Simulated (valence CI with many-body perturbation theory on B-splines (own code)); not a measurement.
**A CI+MBPT run for Mt LXXXVIII**

Calculated by relativistic CI+MBPT: four valence electrons over a frozen Dirac-Fock core [Ar], a basis of 7 s, 7 p, 8 d, 6 f, 4 g, 1 h functions for each j, with the one-electron correlation potential Σ1 (screened to all orders), the two-electron term Σ2, the three-electron term Σ3, Breit, model QED; selected single and double excitations, second order for the rest, scaled by the run's own slope (own B-spline code, finite nucleus).

Command, and the settings that its task file holds:

```sh
python run_cv.py task.json out
```

```
atom Mt  Z=109  mass_number=277  rms_radius_fm=6.0196
core [Ar]
valence 3d4
avg = 1
basis = M
beyond = 1
breit = 1
cap = 32000
capref = 2200
cscale = 1
de = 0.0
dress = 0
eps = 2e-08
extrap = 1
h = 0.27
hh = 1
l2 = 3
lcore = 6
maxit = 60
n2 = 5
natural = 1
nlev = 190
nno = [4, 4, 5, 4, 3, 1]
nroot = 40
nsp = [3, 3, 3, 2, 1, 0]
pt2 = 1
qed = 1
rpa = 1
s1 = 1
s2 = 1
s3 = 1
screen = 1
tol = 2e-05
whole = 1
```

(1) Roughly how long does this run take on one core of Intel(R) Xeon(R) Processor @ 2.30GHz, and how much memory?

Log. The first blocks belong to the next ion, which gives the ionisation energy. Fields: 2J, parity (1 odd), roots, reference size, generating configurations, candidates as configurations/state functions, variational space P, stored matrix elements, Davidson steps; e2 is the range of second-order energies in hartree. The first line gives the box (bohr), its intervals, the orbitals and the steps of their self-consistent field. Window is the range of levels sought, series limit the energy at which the first omitted orbital would enter, core excitation an estimate of the first excitation out of the core, left out the lowest levels not solved, and shifts from estimates the range by which levels moved from their first estimate, all in cm⁻¹.

```
rmax 1.3 intervals 53 orbitals 59 references ['3d4', '3d3 4s', '3d3 4p'] scf 2 t 0.6
2J=3 par=0 roots 2 ref 41 generators 2 cand 1677/4149 P 1052/2649 nnz 2e+06 it 4
2J=3 par=0 roots 2 ref 41 generators 3 cand 647/1541 P 1273/3254 nnz 2.9e+06 it 4
   second order: generators 3 cand 426/936 e2 -0.00001 -0.00000
reference levels 1443, estimated 19, window 6624198 1/cm; series limit 80892322, core excitation 4140124
2J=0 par=0 roots 2 ref 39 generators 2 cand 1088/1942 P 1609/2956 nnz 1.7e+06 it 4
2J=0 par=0 roots 2 ref 39 generators 4 cand 813/1524 P 1929/3639 nnz 2.7e+06 it 3
   second order: generators 5 cand 1281/2646 e2 -0.00001 -0.00000
2J=2 par=0 roots 2 ref 94 generators 3 cand 2041/9444 P 1315/6397 nnz 1e+07 it 4
2J=2 par=0 roots 2 ref 94 generators 3 cand 1242/5639 P 1960/9673 nnz 2.2e+07 it 4
   second order: generators 3 cand 597/2363 e2 -0.00001 -0.00000
2J=8 par=0 roots 2 ref 123 generators 2 cand 2229/16379 P 867/6400 nnz 1.1e+07 it 4
2J=8 par=0 roots 2 ref 123 generators 3 cand 1706/12596 P 2028/14692 nnz 5e+07 it 4
   second order: generators 4 cand 545/4304 e2 -0.00003 -0.00001
2J=4 par=0 roots 2 ref 136 generators 2 cand 2272/15013 P 932/6398 nnz 1.1e+07 it 4
2J=4 par=0 roots 2 ref 136 generators 3 cand 1700/11242 P 1989/13473 nnz 4e+07 it 4
   second order: generators 4 cand 643/4167 e2 -0.00002 -0.00001
2J=6 par=0 roots 2 ref 137 generators 3 cand 2272/17010 P 813/6384 nnz 1.1e+07 it 4
2J=6 par=0 roots 2 ref 137 generators 3 cand 1794/13251 P 1910/14669 nnz 5e+07 it 4
   second order: generators 3 cand 697/4966 e2 -0.00003 -0.00001
2J=10 par=0 roots 1 ref 88 generators 1 cand 2088/13262 P 869/6399 nnz 1.2e+07 it 4
2J=10 par=0 roots 1 ref 88 generators 1 cand 1555/9440 P 1587/11272 nnz 3.2e+07 it 4
   second order: generators 1 cand 837/4567 e2 -0.00002 -0.00002
2J=12 par=0 roots 1 ref 56 generators 1 cand 1750/9400 P 1163/6392 nnz 1.1e+07 it 4
2J=12 par=0 roots 1 ref 56 generators 2 cand 1026/5564 P 1643/8957 nnz 2.1e+07 it 4
   second order: generators 2 cand 546/2999 e2 -0.00001 -0.00001
left out: unestimated 10653347, estimated 7249012, shifts from estimates 0 to 40
operators 1.0
```

The Davidson iterations converged.

No measured spectrum was set against this ion. As an estimate, large intervals hold to a few tenths of a per cent, small ones and those within an open d or f shell to about a per cent. Excitations out of the core, of the other parity, are not computed and may begin above about 411 eV (a cautious bound); beyond it only levels of the ground parity were kept, without lifetimes. Only levels of the ground parity were solved; by the run's estimate the other parity begins above the list, which can be wrong where configurations are misplaced.

```
Valence energy                            : -1991.919 hartree
Ionisation energy                         : 13203 eV (NIST: 13200 ± 250 eV (theoretical))
Reference configurations for the orbitals : 3d4, 3d3 4s, 3d3 4p
Radial orbitals                           : 59
Box radius                                : 1.302 bohr
Largest variational space                 : 14692
Lowest levels                             : (3d3/2^4) J=0 0.00, (3d3/2^3 3d5/2) J=1 430.73, (3d3/2^3 3d5/2) J=4 445.94, (3d3/2^3 3d5/2) J=2 456.49, (3d3/2^3 3d5/2) J=3 460.89 eV
```

Levels are named by their leading jj configuration (3d3/2^4 stands for four electrons in 3d with j = 3/2), which in mixed levels can hold well under half, so a name can repeat and another be missing.

## Answers

(1) 17 s on 1 thread of Intel(R) Xeon(R) Processor @ 2.30GHz, with other jobs on the host, peak memory 0.58 GiB.
